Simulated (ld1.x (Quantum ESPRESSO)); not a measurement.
## Sn: PAW pseudisation with PBEsol, scalar-relativistic reference atom.

| Item | Value |
| --- | --- |
| Element | Sn |
| Generator | ld1.x (Quantum ESPRESSO) 7.5 |
| Type | PAW |
| Functional | PBEsol |
| Relativity | scalar-relativistic |
| Frozen core | [Kr] |
| Valence charge | 14 |
| Reference configuration | 4d10 5s1.75 5p2.25 |
| Partial waves | 5s (bound): rcut 1.65, rcutus 2.25 bohr; 5s channel at -0.45 Ry: rcut 1.65, rcutus 2.25 bohr; 5p (bound): rcut 2.50, rcutus 2.65 bohr; 5p channel at 0.55 Ry: rcut 2.50, rcutus 2.65 bohr; 4d (bound): rcut 1.05, rcutus 1.25 bohr; 4d channel at -1.25 Ry: rcut 1.05, rcutus 1.25 bohr |
| Local potential | all-electron potential smoothed inside 2.30 bohr (lloc = -2) |
| Core correction | Bessel-smoothed model core inside 0.90 bohr |
| Augmentation charge | PSQ, radius 0.95 bohr |

Question: Does the generator finish with these settings?

Answer: No. ld1.x (Quantum ESPRESSO) 7.5 stopped with "new_paw_hamiltonian: negative rho": the spherical valence density built from the smooth waves and the augmentation charge turned negative at some radius.

The calculation behind this lasted 0.2 s of wall time on one thread (processor not recorded).
